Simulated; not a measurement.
K, configuration [Ne] 3s2 3p5 4s1 5s1 (not the ground configuration). Calculated with a radial shooting solver on a logarithmic mesh with Libxc functionals: non-relativistic Kohn-Sham, PBE, spin-polarised, spherical densities, point nucleus; open shells are filled with parallel spins first.

Unscreened Slater integrals over Kohn-Sham orbitals (eV). They are taken over the spin-up orbitals. Empty in this configuration: 4p.

\begin{tabular}{lr}
integral & value \\ \hline
F0(5s,5s) & 2.5014 \\
F0(5s,4s) & 3.1047 \\
G0(5s,4s) & 0.16473 \\
F0(5s,3p) & 3.3177 \\
G1(5s,3p) & 0.074704 \\
F0(5s,3s) & 3.3279 \\
G0(5s,3s) & 0.051394 \\
F0(5s,4p) & 3.0119 \\
G1(5s,4p) & 0.37244 \\
F0(4s,4s) & 6.4745 \\
F0(4s,3p) & 8.2439 \\
G1(4s,3p) & 0.59466 \\
F0(4s,3s) & 8.3182 \\
G0(4s,3s) & 0.40123 \\
F0(4s,4p) & 5.6391 \\
G1(4s,4p) & 3.5619 \\
F0(3p,3p) & 18.018 \\
F2(3p,3p) & 9.0681 \\
F0(3p,3s) & 18.818 \\
G1(3p,3s) & 12.515 \\
F0(3p,4p) & 6.6788 \\
F2(3p,4p) & 1.2533 \\
G0(3p,4p) & 0.32314 \\
G2(3p,4p) & 0.37490 \\
F0(3s,3s) & 19.731 \\
F0(3s,4p) & 6.7279 \\
G1(3s,4p) & 0.40819 \\
F0(4p,4p) & 5.0745 \\
F2(4p,4p) & 2.6430 \\
\end{tabular}

Derived for the open shells (J is the average intra-shell exchange parameter used in DFT+U). 3p: J = F2/5 = 1.814 eV.

Time and hardware: the calculation behind this took 0.14 s of wall time on one thread of Arm Neoverse V2. The host was shared, so the time is rough.
